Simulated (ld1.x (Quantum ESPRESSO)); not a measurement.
# Wu–Cohen TM dataset for phosphorus, non-relativistic all-electron reference.

```json
{
  "Element": "phosphorus (P)",
  "Generator": "ld1.x (Quantum ESPRESSO) 7.5",
  "Type": "norm-conserving Troullier–Martins (Kleinman–Bylander form)",
  "Functional": "Wu–Cohen",
  "Relativity": "non-relativistic",
  "Frozen core": "[Ne]",
  "Valence charge": "5",
  "Reference configuration": "3s2 3p2 (charge +1)",
  "Partial waves": "3s (bound): rc 1.10 bohr; 3p (bound): rc 1.60 bohr",
  "Local potential": "all-electron potential smoothed inside 0.85 bohr (lloc = -1)",
  "Core correction": "a·sin(br)/r model core inside 0.90 bohr"
}
```

**Question.** Estimate the cutoffs (Ry, on a coarse ladder) from which the occupation-weighted sum of valence levels, in a spherical-Bessel basis at the reference potential, stays within 10 and 1 mRy of its value at 400 Ry.

**Answer.** 70 Ry and 180 Ry.

**Question.** What does a ghost test show?

**Answer.** Ghost state, extra bound levels that the all-electron valence spectrum of the same l lacks: s at -31.9 eV. A true bound ghost makes a file unfit for plane-wave use.

**Question.** Which valence shell sets the plane-wave cutoff?

**Answer.** 3s: its level needs 140 Ry to come within 1 mRy, against 12 Ry for 3p.

Its largest configuration-test error is -145 meV (3s2 3p0). 2 of 7 tests not solved or not reliable. Not counted: 3s2 3p3.3 (pseudo-atom not self-consistent, printed error +187 meV).

The run behind this took 1 s (wall time) on one thread (processor not recorded).
